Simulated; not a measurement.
All-electron atom: Md+ in [Rn] 5f13 7s1. All-electron calculation, scalar-relativistic Kohn-Sham, r2SCAN, spin-polarised, spherical densities, finite nucleus; open shells are filled with parallel spins first (spin-orbit coupling, left out, can overturn this in heavy ions); meta-GGA in the generalised Kohn-Sham scheme; Fermi nuclear charge, rms radius 5.89 fm (estimated from 0.836 A^(1/3) + 0.57 fm). Program: a radial shooting solver on a logarithmic mesh with Libxc functionals.

X-ray form factor f0, the Fourier transform of the density (f0(0) = 100):

| sin(theta)/lambda (1/angstrom) | f0 (electrons) |
|---|---|
| 0.05 | 98.829 |
| 0.1 | 95.721 |
| 0.15 | 91.468 |
| 0.2 | 86.689 |
| 0.25 | 81.766 |
| 0.3 | 76.957 |
| 0.4 | 68.271 |
| 0.5 | 61.092 |
| 0.6 | 55.217 |
| 0.8 | 46.200 |
| 1 | 39.590 |
| 1.25 | 33.349 |
| 1.5 | 28.336 |
| 2 | 20.619 |

Cost: the run behind this took 0.27 s (wall time) on one thread (processor not recorded).
